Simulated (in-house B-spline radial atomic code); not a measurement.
RPA and G0W0 for Mt⁴⁺, [Rn] 5f14 6d5, highest spin, as one setting changes: the share of exact exchange in the PBE hybrid start. A dash marks a level of low quasi-particle weight. Computed with an all-electron radial atomic-structure program (B-spline basis): all electrons, scalar-relativistic (spin-free one-electron X2C), finite nucleus, each spin shell either full or empty, empty states to l = 9 with an (l + 1/2)⁻⁴ tail; G0W0 by contour deformation at full frequency.

Without the two-electron picture change, the correlation of inner shells comes somewhat too large for so heavy an element.

```json
{"share of exact exchange in the PBE hybrid start": "0", "mean-field level (eV)": "-47.57", "G0W0 level (eV)": "6d up -54.55", "RPA correlation (Eh)": "-10.287"}
{"share of exact exchange in the PBE hybrid start": "0.1", "mean-field level (eV)": "?", "G0W0 level (eV)": "?", "RPA correlation (Eh)": "?"}
{"share of exact exchange in the PBE hybrid start": "0.2", "mean-field level (eV)": "-48.96", "G0W0 level (eV)": "-", "RPA correlation (Eh)": "-10.165"}
{"share of exact exchange in the PBE hybrid start": "0.3", "mean-field level (eV)": "-49.67", "G0W0 level (eV)": "6d up -54.04", "RPA correlation (Eh)": "-10.107"}
{"share of exact exchange in the PBE hybrid start": "0.4", "mean-field level (eV)": "-50.38", "G0W0 level (eV)": "6d up -54.15", "RPA correlation (Eh)": "-10.05"}
{"share of exact exchange in the PBE hybrid start": "0.5", "mean-field level (eV)": "-51.09", "G0W0 level (eV)": "6d up -54.18", "RPA correlation (Eh)": "-9.9946"}
{"share of exact exchange in the PBE hybrid start": "0.6", "mean-field level (eV)": "?", "G0W0 level (eV)": "?", "RPA correlation (Eh)": "?"}
{"share of exact exchange in the PBE hybrid start": "0.7", "mean-field level (eV)": "-52.54", "G0W0 level (eV)": "6d up -54.18", "RPA correlation (Eh)": "-9.8874"}
{"share of exact exchange in the PBE hybrid start": "0.8", "mean-field level (eV)": "-53.27", "G0W0 level (eV)": "6d up -54.17", "RPA correlation (Eh)": "-9.8353"}
{"share of exact exchange in the PBE hybrid start": "0.9", "mean-field level (eV)": "-54.00", "G0W0 level (eV)": "6d up -54.15", "RPA correlation (Eh)": "-9.7843"}
{"share of exact exchange in the PBE hybrid start": "1", "mean-field level (eV)": "-54.74", "G0W0 level (eV)": "6d up -54.13", "RPA correlation (Eh)": "-9.7342"}
```

(1) What belongs in the row for 0.6?

(2) What belongs in the row for 0.1?

(3) At what share of exact exchange does G0W0 leave the highest level unchanged?

Answers

(1) mean-field level (eV): -51.81; G0W0 level (eV): 6d up -54.19; RPA correlation (Eh): -9.9404.

(2) mean-field level (eV): -48.26; G0W0 level (eV): -; RPA correlation (Eh): -10.225.

(3) Near 0.92, where the shift changes sign (-0.147 eV at 0.9, +0.614 eV at 1).

Timing: 11 timed runs behind this took 14 to 17 s of wall time each (median 14 s), on one thread (processor not recorded).
